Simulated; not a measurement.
The gradient vanishes at this geometry of Mg2F4.

```xyz
6

Mg     0.5346     0.5740    -1.2036
Mg    -0.5344    -0.5742     1.2036
F      1.1863     1.2749    -2.6725
F     -0.7140    -0.7648    -0.6819
F      0.7145     0.7644     0.6819
F     -1.1871    -1.2742     2.6725
```
Charge 0, spin multiplicity 1.

### Question
Minimum or saddle, according to B3LYP (VWN5)-D3(BJ)/def2-TZVP, restricted as run?

### Answer
Minimum. Vibrational wavenumbers (cm⁻¹): 54, 99, 133, 142, 252, 262 (the lowest ones). The finite-difference Hessian keeps the D3 coordination weights fixed.
